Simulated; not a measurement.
All-electron atom: the manganese ion Mn+ in [Ar] 3d5 4s1.

Method: non-relativistic Kohn-Sham, PBE, spin-polarised, spherical densities, point nucleus; open shells are filled with parallel spins first; computed with a radial shooting solver on a logarithmic mesh with Libxc functionals.

Energy parts (Ry):
| part | energy |
|---|---|
| total | -2300.98588 |
| kinetic | 2299.18861 |
| electron-nucleus | -5454.41040 |
| Hartree | 957.54070 |
| exchange-correlation | -103.30480 |

Orbitals (lengths in bohr, moments of r in powers of bohr; <r^-3> diverges for s and p1/2; r(max) is where P^2 peaks; r(90%) holds 90 % of the orbital's charge):
orbital,occ.,eigenvalue (Ry),r(max),r(90%),<r^-3>,<r^4>
1s up,1,-468.9942,0.04053,0.110,-,0.00006599
1s down,1,-468.9926,0.04053,0.110,-,0.00006598
2s up,1,-54.44053,0.2353,0.438,-,0.01553
2s down,1,-54.28015,0.2351,0.437,-,0.01539
2p up,3,-46.72913,0.1896,0.407,403.7,0.01174
2p down,3,-46.60850,0.1894,0.406,405.3,0.01159
3s up,1,-6.89916,0.7433,1.29,-,1.183
3s down,1,-6.50874,0.7443,1.29,-,1.204
3p up,3,-4.70200,0.7549,1.40,49.49,1.654
3p down,3,-4.31619,0.7564,1.41,48.75,1.709
3d up,5,-1.21696,0.7577,2.02,4.188,8.128
3d down,0,-0.85321,0.7675,2.14,3.976,10.68
4s up,1,-0.91556,2.359,4.13,-,122.7

The highest occupied level is 4s up at -12.457 eV. Spin moment in Bohr magnetons: 6.

The run behind this took 0.25 s of wall time on one thread (processor not recorded).
